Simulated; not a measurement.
`S[SiH2][CH2][GeH3]` + H₂O → `O[SiH2][CH2][GeH3]` + H₂S  (formal hydrolysis of the Si–S bond)

Gas-phase electronic energies from the program, PBE0-D4/def2-TZVP geometries. CCSD(T)/CBS is the MP2 limit (def2-TZVPP, def2-QZVPP) plus CCSD(T) − MP2 in def2-TZVPP, frozen cores. This one scheme is used for every species. DFT in def2-TZVPP. For Ge outer-core shells are correlated without core-valence functions, which leaves a few kJ/mol of doubt a bond. Scalar relativity is left out up to krypton. Each species was taken in one conformer, which may not be the lowest.

Q: Is it downhill or uphill in electronic energy at CCSD(T)/CBS, and by how much? (Estimate.)

A: Computed: Downhill: ΔE = -29.3 kJ/mol.

Q: What do these levels give: PBE-D4, PBE0-D4, ωB97M-V, B2PLYP, PBE0, MP2/def2-TZVPP? (An estimate is asked.)

A: The calculation gave: PBE-D4 -20.5, PBE0-D4 -22.5, ωB97M-V -33.0, B2PLYP -38.7, PBE0 -27.2, MP2/def2-TZVPP -30.0 kJ/mol.

Largest T1 diagnostic among the species: 0.011.

In def2-TZVPP, CCSD(T) changes the Hartree–Fock value by +17.8 kJ/mol (the triples alone add +3.5 kJ/mol) and MP2 changes it by +21.6 kJ/mol. The D4 term adds +8.6 kJ/mol with B3LYP and +4.7 kJ/mol with PBE0; it sums over pairs of atoms, weighted by their polarisabilities, and B3LYP, whose exchange is more repulsive, gets the larger term.

B3LYP here is the variant with VWN-RPA as its local correlation; programs differ in this.

Wall times of runs on species here (3 to 12 atoms): B97M-V/def2-TZVPP single point (3 runs), 0.55 to 5.5 s each; CCSD(T)/def2-TZVPP single point (4 runs), 0.3 s to 2.8 min each. They ran on 2 to 4 threads of AMD EPYC 7B13 or Intel Xeon Platinum 8581C (where recorded). Some hosts were shared, and the program was a development build.
